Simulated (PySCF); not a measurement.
Ligand exchange on a metal centre used in film growth or etching (Y CH3-Br). Isolated molecules, 0 K electronic values unless said otherwise. One relaxed conformer stands for each flexible species; it need not be the lowest.

Level of theory: PySCF with TPSSh-D3(BJ)/def2-TZVP // PBE-D3(BJ)/def2-SVP. 

```json
[
 {"species": "0 of 3 CH3 replaced by Br ([Y(CH3)3])", "mean distance from the central atom to its bonded neighbours (Å)": "2.334", "HOMO–LUMO gap (eV)": "3.69"},
 {"species": "1 of 3 CH3 replaced by Br", "mean distance from the central atom to its bonded neighbours (Å)": "2.420", "HOMO–LUMO gap (eV)": "3.76"},
 {"species": "2 of 3 CH3 replaced by Br ([Y(CH3)(Br)2])", "mean distance from the central atom to its bonded neighbours (Å)": "2.509", "HOMO–LUMO gap (eV)": "3.89"},
 {"species": "3 of 3 CH3 replaced by Br ([Y(Br)3])", "mean distance from the central atom to its bonded neighbours (Å)": "2.595", "HOMO–LUMO gap (eV)": "4.63"}
]
```
